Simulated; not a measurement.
A set of 12 reactions (ligand exchange), with CCSD(T)/CBS values in kJ/mol:

| reaction | ΔE |
| --- | --- |
| `C[N](C)[Zn][F]` + `OB(O)O` → `OB(O)[O][Zn][F]` + `CNC` | -31.0 |
| `C[SiH](F)[SiH](F)F` + `[NH2][GeH3]` → `F[SiH](F)[NH][GeH3]` + `C[SiH2]F` | -117.7 |
| `C[SiH2][SiH](O)O` + `BO` → `BO[SiH2]C` + `O[SiH2]O` | -104.0 |
| `O[Si](O)(O)[O][InH2]` + CH₃NH₂ → `C[NH][InH2]` + `O[Si](O)(O)O` | 64.4 |
| `[SiH3]C[SiH2]P` + `N=CF` → `F/C=N/[SiH3]` + `C[SiH2]P` | -41.9 |
| `NCCO[SiH3]` + `C=C[SiH2]N` → `C=C[SiH2]N[SiH3]` + `NCCO` | 30.3 |
| `C#[C][Ti]([OH])([F])[Cl]` + H₂Se → `[OH][Ti]([F])([Cl])[SeH]` + `C#C` | -79.3 |
| `[NH2][In]([OH])[O][SiH3]` + `CNC` → `C[N](C)[In]([OH])[O][SiH3]` + NH₃ | 1.5 |
| `C[N](C)[Zn][F]` + HCl → `C[N](C)[Zn][Cl]` + H–F | -66.4 |
| `C[SiH2][SiH](O)O` + H–F → `C[SiH2][SiH](O)F` + H₂O | -45.1 |
| `C=[CH][Ga]([F])[Br]` + HCl → `[F][Ga]([Cl])[Br]` + `C=C` | -93.0 |
| `C=[CH][Ga]([F])[Br]` + H–F → `C=[CH][Ga]([F])[F]` + HBr | 47.6 |

Gas-phase electronic energies from the program, PBE0-D4/def2-TZVP geometries. CCSD(T)/CBS adds triple-zeta CCSD(T) − MP2 to the extrapolated MP2 energy (def2 sets, frozen cores). This one scheme is used for every species. DFT in def2-TZVPP. B3LYP here is the variant with VWN-RPA as its local correlation; programs differ in this. Elements past krypton have def2 core potentials. For Br, Ga, Ge, In, Se, Ti outer-core shells are correlated without core-valence functions, which leaves a few kJ/mol of doubt a bond. Scalar relativity is left out up to krypton. Each species was taken in one conformer, which may not be the lowest. Close contacts that the SMILES don't draw, and that count in the energies: In···O 2.42 Å in `O[Si](O)(O)[O][InH2]`.

Task: Give the mean, mean absolute and largest difference (level minus CCSD(T)/CBS, kJ/mol) for: PBE-D4, r2SCAN-D4, B3LYP-D4, B2PLYP, PBE, r2SCAN, PBE0, B3LYP, SCS-MP2/def2-TZVPP, CCSD/def2-TZVPP, CCSD(T)/def2-TZVPP, HF/def2-QZVPP, MP2/def2-QZVPP, SCS-MP2/def2-QZVPP. (An estimate is asked.)

Result: the program gave:
```csv
level,mean,mean absolute,largest
PBE-D4,5.6,8.6,28.9
r2SCAN-D4,1.1,4.6,-7.6
B3LYP-D4,0.6,5.2,-8.9
B2PLYP,-1.6,5.6,-10.4
PBE,5.1,9.3,27.6
r2SCAN,0.9,5.1,-8.4
PBE0,2.7,6.1,16.5
B3LYP,-0.2,8.1,-13.3
SCS-MP2/def2-TZVPP,-2.2,4.6,-10.9
CCSD/def2-TZVPP,-0.5,3.6,11.0
CCSD(T)/def2-TZVPP,-0.1,2.3,-6.0
HF/def2-QZVPP,-7.2,13.9,-30.8
MP2/def2-QZVPP,-2.2,3.6,-8.3
SCS-MP2/def2-QZVPP,-2.4,3.7,-11.9
```

The largest T1 diagnostic in the set is 0.024, for `C#[C][Ti]([OH])([F])[Cl]` (customary mark 0.02).

CCSD(T)/CBS is a level of theory with its own doubt, and the functionals carry their triple-zeta basis error, so these figures describe this set and don't rank the functionals.

Wall times of runs on species here (2 to 17 atoms): PBE-D4/def2-TZVPP single point (41 runs), 0.2 to 7.5 s each on 2 to 8 threads, plus one NVIDIA H100 GPU for one of the runs; B3LYP-D4/def2-TZVPP single point (41 runs), 0.25 to 14 s each on 2 to 8 threads, plus one NVIDIA H100 GPU for one of the runs; MP2/def2-QZVPP single point (24 runs), 4.9 to 51 s each on 2 to 4 threads, plus one NVIDIA H100 GPU for 2 of the runs; PBE0-D4/def2-TZVP vibrational analysis (35 runs), 0.8 s to 5.3 min each on 2 to 8 threads. They ran on various AMD EPYC, Arm Neoverse and Intel Xeon processors (where recorded). Some hosts and some GPUs were shared, and the program was a development build.
